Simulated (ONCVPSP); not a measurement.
LDA (Perdew-Wang 92) ONCV dataset for Pb, fully relativistic all-electron reference.

```
Element                 : lead (Pb)
Generator               : ONCVPSP 4.0.1
Type                    : optimised norm-conserving Vanderbilt (ONCV)
Functional              : LDA (Perdew-Wang 92)
Relativity              : fully relativistic
Frozen core             : [Xe] 4f14
Valence charge          : 14
Reference configuration : 5d10 6s2 6p1.5 (charge +0.5)
Partial waves           : 6s: rc 1.50 bohr, ncon 4, nbas 7, qcut 3.5 1/bohr, local; 6p: rc 2.25 bohr, ncon 3, nbas 7, qcut 3.1 1/bohr, 2 projectors, debl 1 Ha; 5d: rc 1.50 bohr, ncon 4, nbas 8, qcut 8.2 1/bohr, 2 projectors, debl 2.6 Ha
Local potential         : the s channel
Core correction         : Teter function, fcfact 3.5, rcfact 1.2
```

Open shells are filled in proportion to 2j + 1.

All-electron outer shells of the reference configuration (LDA (PZ), scalar-relativistic, ld1.x):

```tsv
shell	level (eV)	outermost node (bohr)	outermost maximum (bohr)
4f	-136.94	–	0.35
5p	-89.64	0.49	0.88
5d	-24.96	0.52	1.07
6s	-15.80	1.01	1.95
6p	-6.79	1.18	2.57
```

(1) Is a potential produced?

## Answers

(1) No. ONCVPSP 4.0.1 stopped with "optimize: ERROR ps0norm > uunorm, code will stop": the continuity conditions at rc already need more norm inside rc than the all-electron wave has, so norm conservation cannot be met. It happened in the s channel.

Time and hardware: the ONCVPSP run behind this lasted 0.21 s of wall time on one thread (processor not recorded).
